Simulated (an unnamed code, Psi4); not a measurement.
Here is a job for the unnamed code.
Unnamed-code input:
```yaml
crystal:
  periodic: [false, false, false]
  atoms:
    - {symbol: C, position_ang: [1.26954243, -0.51583496, 0.42347639]}
    - {symbol: C, position_ang: [0.00914533, 0.05602927, -0.04131588]}
    - {symbol: C, position_ang: [-1.26760724, -0.54379591, 0.33688306]}
    - {symbol: O, position_ang: [0.08605670, 1.08994692, -0.77297584]}
    - {symbol: H, position_ang: [1.18030343, -0.95387353, 1.41596058]}
    - {symbol: H, position_ang: [1.54213088, -1.33867750, -0.24775418]}
    - {symbol: H, position_ang: [2.07947599, 0.21060167, 0.37675653]}
    - {symbol: H, position_ang: [-2.08929776, -0.25830725, -0.31950050]}
    - {symbol: H, position_ang: [-1.52117278, -0.20226655, 1.34780334]}
    - {symbol: H, position_ang: [-1.19873495, -1.62886268, 0.40901627]}
    - {symbol: H, position_ang: [-0.74764167, 1.47342013, -1.11273667]}
basis:
  gaussian:
    orbitals: STO-3G
hamiltonian:
  xc: {name: BHLYP}
total_charge: 1
accuracy: high
```

Q: Convert this to an input for Psi4.

A: This is not unique; one that fits is 
```
memory 2 GB

molecule mol {
1 1
  C     1.269542   -0.515835    0.423476
  C     0.009145    0.056029   -0.041316
  C    -1.267607   -0.543796    0.336883
  O     0.086057    1.089947   -0.772976
  H     1.180303   -0.953874    1.415961
  H     1.542131   -1.338677   -0.247754
  H     2.079476    0.210602    0.376757
  H    -2.089298   -0.258307   -0.319501
  H    -1.521173   -0.202267    1.347803
  H    -1.198735   -1.628863    0.409016
  H    -0.747642    1.473420   -1.112737
}

set basis sto-3g
set reference rks
set scf_type pk
set puream true
set d_convergence 1e-8
set dft_radial_points 99
set dft_spherical_points 590

energy('bhhlyp')
print_variables()
```

Both were run: the unnamed code gave -190.954108 Eh and Psi4 -190.954108 Eh, 0.000 mEh apart.
